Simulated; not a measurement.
C₂H₁₀OSi, singlet: at the start structure of a reaction step.

Input (in.yaml):

```yaml
crystal:
  periodic: [false, false, false]
  atoms:
    - {symbol: Si, position_ang: [-0.646608, 0.510301, -0.268632]}
    - {symbol: O, position_ang: [0.390466, 1.590162, 0.443233]}
    - {symbol: C, position_ang: [-1.181350, -0.809814, 0.936427]}
    - {symbol: C, position_ang: [0.283414, -0.205433, -1.708390]}
    - {symbol: H, position_ang: [-1.865973, 1.232729, -0.744093]}
    - {symbol: H, position_ang: [2.462877, 0.193372, 1.221013]}
    - {symbol: H, position_ang: [2.966079, -0.316662, 1.435659]}
    - {symbol: H, position_ang: [0.043045, 2.137550, 1.147812]}
    - {symbol: H, position_ang: [-1.707944, -0.380785, 1.793129]}
    - {symbol: H, position_ang: [-1.859827, -1.519613, 0.454469]}
    - {symbol: H, position_ang: [-0.318891, -1.365870, 1.313157]}
    - {symbol: H, position_ang: [-0.336467, -0.920888, -2.254861]}
    - {symbol: H, position_ang: [0.589267, 0.580122, -2.402683]}
    - {symbol: H, position_ang: [1.182013, -0.725272, -1.366440]}
basis:
  gaussian: {orbitals: def2-SVP}
correlation: {method: ccsd_t}
```

Launched with

```bash
dft run in.yaml --threads 8 --pin off --events-out ev --progress --plain --max-ram 19148MiB
```

The run's output:

```
Functional definition: HF
  name "HF"
  cite "Fock, Z. Phys. 61, 126 (1930) doi:10.1007/BF01340294"
  parent pbe
  exchange = exact_x
  correlation = 0
1110 factors; integrals over basis functions are off by at most 1.1e-3 eV
mean field evaluation 1: about -12110.1664 eV, gradient 4.0e1 eV
mean field evaluation 2: about -12110.1677 eV, gradient 4.0e1 eV
mean field evaluation 4: about -12113.8079 eV, gradient 3.7e0 eV
mean field evaluation 8: about -12113.8503 eV, gradient 1.1e-4 eV
mean field evaluation 16: about -12113.8489 eV, gradient 1.7e-1 eV
mean field -12113.85031586 eV, -445.1757880452 hartree, gradient 2.3e-6 eV, S^2 0.000000; 0 other end points of the search recorded, 0 dependent functions left out
8 core orbitals not correlated: weight in the atoms' cores, before any rotation towards them, 1.000 or more for the frozen orbitals, at most 0.000 for the correlated occupied ones
reference -12113.85031586 eV, -445.1757880452 hartree; 14, 14 occupied and 88, 88 virtual orbitals, 1110 factors
second order -16.52710836 eV of doubles, -0.00000000 eV of singles
cycle   1  -17.58857203 eV  change    -1.1e0 eV  update   8.6e-2
cycle   2  -18.05095607 eV  change   -4.6e-1 eV  update   2.5e-2
cycle   3  -18.13863360 eV  change   -8.8e-2 eV  update   1.1e-2
cycle   4  -18.13872154 eV  change   -8.8e-5 eV  update   2.3e-3
cycle   5  -18.13874945 eV  change   -2.8e-5 eV  update   7.4e-4
cycle   6  -18.13881610 eV  change   -6.7e-5 eV  update   2.0e-4
cycle   7  -18.13877468 eV  change    4.1e-5 eV  update   7.4e-5
cycle   8  -18.13877135 eV  change    3.3e-6 eV  update   2.2e-5
perturbative correction -0.42073303 eV, -0.0154616535 hartree
Total energy: -12132.40982023 eV, -445.8578372508 hartree
```

Hardware: 8 CPU threads of an Intel Xeon 6975P-C, shared host. Wall time about 1.4 s.
